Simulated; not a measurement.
Reaction (formal exchange of groups at the Se–Si bond): `CO[Si](C)(F)[SeH]` + `NBO` → `NB(O)[SeH]` + `CO[SiH](C)F`

Computed with an electronic-structure code on PBE0-D4/def2-TZVP structures; ΔE is electronic, products minus reactants. CCSD(T)/CBS adds triple-zeta CCSD(T) − MP2 to the extrapolated MP2 energy (def2 sets, frozen cores). This one scheme is used for every species. For Se outer-core shells are correlated without core-valence functions, which leaves a few kJ/mol of doubt a bond. Scalar relativity is left out up to krypton. Each species was taken in one conformer, which may not be the lowest.

`CO[Si](C)(F)[SeH]`:

Z-matrix (Å, degrees):
```
C
O 1 1.410
H 1 1.095 2 111.5
H 1 1.095 2 111.1 3 121.5
H 1 1.090 2 108.0 3 -119.5
Si 2 1.625 1 126.4 3 -49.7
F 6 1.591 2 104.2 1 178.6
C 6 1.849 2 114.4 1 -63.4
Se 6 2.277 2 107.4 1 61.5
H 8 1.092 6 111.0 2 -177.1
H 8 1.093 6 109.6 2 -57.7
H 8 1.092 6 111.0 2 62.4
H 9 1.468 6 92.3 2 -155.0
```

`NBO`:

Z-matrix (Å, degrees):
```
N
B 1 1.397
H 1 1.003 2 122.7
H 1 1.006 2 122.6 3 -180.0
O 2 1.371 1 118.7 3 -180.0
H 2 1.202 1 119.9 3 -0.0
H 5 0.957 2 112.5 1 -180.0
```

`NB(O)[SeH]`:

Z-matrix (Å, degrees):
```
N
B 1 1.404
H 1 1.006 2 123.3
H 1 1.003 2 123.1 3 -180.0
O 2 1.366 1 124.1 3 0.0
Se 2 1.975 1 122.4 3 -180.0
H 5 0.959 2 114.5 1 0.0
H 6 1.467 2 95.3 1 0.0
```

`CO[SiH](C)F`:

```xyz
12

C     1.058    0.711    1.713
O     0.722   -0.079    0.595
Si   -0.605    0.133   -0.325
C    -0.518   -1.043   -1.741
F    -1.918   -0.174    0.540
H     2.114    0.556    1.939
H     0.898    1.778    1.517
H     0.466    0.423    2.587
H    -0.721    1.561   -0.718
H    -0.441   -2.071   -1.380
H     0.356   -0.832   -2.361
H    -1.410   -0.963   -2.365
```

```csv
species,CCSD/CBS(def2) energy (Eh)
`CO[Si](C)(F)[SeH]`,-2945.17817
`NBO`,-157.15369
`NB(O)[SeH]`,-2557.87283
`CO[SiH](C)F`,-544.45009
```

Q: Work out ΔE.

A: ΔE = (-2557.87283) + (-544.45009) − (-2945.17817) − (-157.15369) = 0.00894 Eh = +5.6 kcal/mol. CCSD(T)/CBS gives +5.9 kcal/mol.

Largest T1 diagnostic among the species: 0.012.

The D4 term adds +1.4 kcal/mol with B3LYP and +0.9 kcal/mol with PBE0; it sums over pairs of atoms, weighted by their polarisabilities, and B3LYP, whose exchange is more repulsive, gets the larger term. In def2-TZVPP, CCSD(T) changes the Hartree–Fock value by +0.9 kcal/mol (the triples alone add +0.2 kcal/mol) and MP2 changes it by +1.3 kcal/mol.

B3LYP here is the variant with VWN-RPA as its local correlation; programs differ in this.

Wall times of runs on species here (7 to 13 atoms): PBE0-D4/def2-TZVPP single point (4 runs), 1.8 to 8 s each on 2 to 4 threads, plus one NVIDIA H100 GPU for one of the runs; PBE0-D4/def2-TZVP relaxation (4 runs), 15 to 66 s each on 2 to 4 threads, plus one NVIDIA H100 GPU for one of the runs; CCSD(T)/def2-TZVPP single point (4 runs), 11 s to 4 min each on 2 to 4 threads, plus one NVIDIA H100 GPU for one of the runs; PBE0-D4/def2-TZVP vibrational analysis (3 runs), 62 s to 2.8 min each on 2 to 4 threads. They ran on various AMD EPYC, Arm Neoverse and Intel Xeon processors (where recorded). Some hosts and some GPUs were shared, so the times are rough. The program was a development build.
